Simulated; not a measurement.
The numbers below are computed, except where a source is named.
Db101+, configuration [He] 2s2 (the NIST ground configuration).

Code: a radial shooting solver on a logarithmic mesh with Libxc functionals. Model: Dirac Kohn-Sham, PBE, spin-unpolarised, spherical densities, finite nucleus; Fermi nuclear charge, rms radius 5.96 fm (estimated from 0.836 A^(1/3) + 0.57 fm).

Energy parts (eV):
total: -453148.99
kinetic: 699409.56
electron-nucleus: -1158575.34
Hartree: 9343.19
exchange-correlation: -3326.39

Orbitals (lengths in bohr, moments of r in powers of bohr; <r^-3> diverges for s and p1/2; r(max) is where P^2 peaks):
\begin{tabular}{lrrrr}
orbital & occ. & eigenvalue (eV) & <r^-3> & r(max) \\ \hline
1s1/2 & 2 & -176967.7 & - & 0.006205 \\
2s1/2 & 2 & -45378.99 & - & 0.03828 \\
2p1/2 & 0 & -45059.69 & - & 0.02572 \\
2p3/2 & 0 & -36765.68 & 64190 & 0.03602 \\
3s1/2 & 0 & -18965.09 & - & 0.1030 \\
\end{tabular}

The highest occupied level is 2s1/2 at -45379 eV. Summed over all electrons, <r^2> = 0.005073 bohr^2, which gives a Langevin (diamagnetic) susceptibility term of -0.00402 x 10^-6 cm^3/mol. The electron density at the nucleus is 1.744e+07 e/bohr^3. For comparison, the ionisation energy in NIST's Atomic Spectra Database is 45400 eV (theoretical). In exact Kohn-Sham theory the highest level is minus the ionisation energy, but local and semilocal functionals leave it too shallow, through self-interaction and a potential that decays too fast; potentials with the right tail come closer. The density falls to 0.001 e/bohr^3 at r = 0.19 bohr.

Timing: the calculation behind this took 0.04 s of wall time on one thread (processor not recorded).
